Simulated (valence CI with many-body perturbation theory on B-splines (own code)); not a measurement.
Fl¹¹⁺ in brief

Method: relativistic CI+MBPT: three valence electrons over a frozen Dirac-Fock core [Rn] 5f14, radial functions for each j: 7 s, 7 p, 8 d, 6 f, 4 g, 1 h, with the one-electron correlation potential Σ1, the two-electron term Σ2, the three-electron term Σ3, Breit, model QED; selected CI, second order for the rest, scaled by the run's own slope (own B-spline code, finite nucleus).

No measured levels were compared; by estimate terms of the open shell hold to 2 to 4 % of their energy, and close levels can change places. The start configuration was taken from a lighter ion of the sequence.

Levels are named by their leading jj configuration (3d3/2^4 stands for four electrons in 3d with j = 3/2), which in mixed levels can hold well under half, so a name can repeat and another be missing.

Rates and lifetimes use the calculated energies. Strong lines usually hold to 10 to 20 %, long lifetimes can be off by a factor of two.

**Question.** What is the ground level?

**Answer.** (6d3/2^3) J=3/2, composition 50 % 6d3 4F + 36 % 6d3 2D + 10 % 6d3 2P, g = 0.693.

**Question.** How well does LS coupling describe the low levels?

**Answer.** Among the lowest 20 levels the leading LS term, summed over configurations, holds 58 % on average. For single configurations the figures are 58 % in LS and 95 % in jj coupling. Terms mix most in the J = 3/2 level at 47661 cm⁻¹, where the leading one holds 39 %.

**Question.** What is the ionisation energy?

**Answer.** 178.45 eV.

The run behind this took 87 s of wall time on one thread of Arm Neoverse V1. The host was shared with other jobs, which can slow a run.
